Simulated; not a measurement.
Reactions of C2H9AlOSi, SMILES `[CH3][Al]([SiH3])[CH2]O`.

Computed with an electronic-structure code on PBE0-D4/def2-TZVP structures; ΔE is electronic, products minus reactants. CCSD(T)/CBS is the MP2 limit (def2-TZVPP, def2-QZVPP) plus CCSD(T) − MP2 in def2-TZVPP, frozen cores. This one scheme is used for every species, atoms too. DFT in def2-TZVPP. No spin–orbit coupling; open shells (•) take unrestricted orbitals. Spin–orbit coupling would lower the free atoms: a little for Al, C, O, Si. Bonds to Br are less sure, by a few kJ/mol each and by 10 to 20 or more in all where they break to atoms, as the def2 sets lack core-valence functions. Scalar relativity is left out up to krypton. One conformer a species, not always the lowest.

| reaction | CCSD(T)/CBS(def2) (eV) |
| --- | --- |
| `[CH3][Al]([SiH3])[CH2]O` + HBr → `[CH3][Al]([SiH3])[Br]` + CH₃OH | -2.03 |
| `[CH3][Al]([SiH3])[CH2]O` → Al• + 2 C• + 9 H• + O• + Si• | 48.90 |
| `[CH3][Al]([SiH3])[CH2]O` + H₂O → `[CH3][Al]([OH])[SiH3]` + CH₃OH | -1.67 |
| `[CH3][Al]([SiH3])[CH2]O` + H–F → `[CH3][Al]([F])[CH2]O` + SiH₄ | -1.88 |
| `[CH3][Al]([SiH3])[CH2]O` + `O[SiH3]` → `[CH3][Al]([SiH3])[O][SiH3]` + CH₃OH | -1.94 |
| `[CH3][Al]([SiH3])[CH2]O` → `[CH2]` (triplet) + `[CH3][Al]([OH])[SiH3]` | ? |
| `[CH3][Al]([SiH3])[CH2]O` + `OBS` → `[CH3][Al]([SiH3])[BH]O` + `OCS` | 1.50 |
| `[CH3][Al]([SiH3])[CH2]O` + `BF` → `OCBF` + `[CH3][AlH][SiH3]` | ? |
| `[CH3][Al]([SiH3])[CH2]O` + H₂ → `[CH3][AlH][SiH3]` + CH₃OH | -0.35 |
| `[CH3][Al]([SiH3])[CH2]O` + HCl → `[CH3][Al]([SiH3])[Cl]` + CH₃OH | ? |

(1) Fill in the missing values. (An estimate is asked.)

Largest T1 diagnostic: 0.018, for Al•.

Results:

(1) Computed: `[CH3][Al]([SiH3])[CH2]O` → `[CH2]` (triplet) + `[CH3][Al]([OH])[SiH3]`: +2.22 eV; `[CH3][Al]([SiH3])[CH2]O` + `BF` → `OCBF` + `[CH3][AlH][SiH3]`: -0.22 eV; `[CH3][Al]([SiH3])[CH2]O` + HCl → `[CH3][Al]([SiH3])[Cl]` + CH₃OH: -2.01 eV.

Wall times of runs on species here (2 to 14 atoms): PBE0-D4/def2-TZVPP single point (21 runs), 0.05 to 4.7 s each on 2 to 4 threads; CCSD(T)/def2-TZVPP single point (21 runs), 0.1 s to 13 min each on 2 to 4 threads, plus one NVIDIA H100 GPU for one of the runs; PBE0-D4/def2-TZVP relaxation (21 runs), 0.15 s to 3.7 min each on 2 to 4 threads; MP2/def2-QZVPP single point (11 runs), 4.2 to 54 s each on 2 to 4 threads. They ran on various AMD EPYC, Arm Neoverse and Intel Xeon processors (where recorded). Some hosts and some GPUs were shared, so the times are rough. The program was a development build.
